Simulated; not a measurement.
All-electron atom: Pu XIII in [Hg] 6p2. Method: Dirac Kohn-Sham, PBE, spin-unpolarised, spherical densities, point nucleus; open shells are shared between the two j in proportion to 2j + 1; computed with a radial shooting solver on a logarithmic mesh with Libxc functionals. Some entries of the table are withheld. Estimate them.

orbital,occ.,eigenvalue (eV),<1/r> (bohr^-1)
1s1/2,2,-122306.6,128.1
2s1/2,2,-23192.57,32.51
2p1/2,2,-22378.08,32.37
2p3/2,4,-18113.25,23.36
3s1/2,2,-6047.029,11.79
3p1/2,2,-5678.451,(1)
3p3/2,4,-4689.983,(2)
3d3/2,4,-4114.540,9.191
3d5/2,6,-3916.634,8.722
4s1/2,2,-1709.298,5.056
4p1/2,2,(3),4.938
4p3/2,4,(4),4.120
4d3/2,4,-1018.403,(5)
4d5/2,6,-970.7312,(6)
4f5/2,6,(7),3.523
4f7/2,8,(8),3.461
5s1/2,2,(9),2.275
5p1/2,2,-468.1466,2.166
5p3/2,4,-402.8801,1.870
5d3/2,4,(10),1.675
5d5/2,6,(11),1.617
6s1/2,2,-219.9472,1.101
6p1/2,0.666667,-195.7176,1.031
6p3/2,1.33333,-177.8124,0.9239

Answer. 
(1) 3p1/2 <1/r> (bohr^-1): 11.67
(2) 3p3/2 <1/r> (bohr^-1): 9.287
(3) 4p1/2 eigenvalue (eV): -1542.489
(4) 4p3/2 eigenvalue (eV): -1281.503
(5) 4d3/2 <1/r> (bohr^-1): 3.943
(6) 4d5/2 <1/r> (bohr^-1): 3.779
(7) 4f5/2 eigenvalue (eV): -624.9223
(8) 4f7/2 eigenvalue (eV): -612.2283
(9) 5s1/2 eigenvalue (eV): -534.4552
(10) 5d3/2 eigenvalue (eV): -304.5813
(11) 5d5/2 eigenvalue (eV): -294.3104

Cost: the calculation behind this took 0.25 s (wall time) on one thread (processor not recorded).
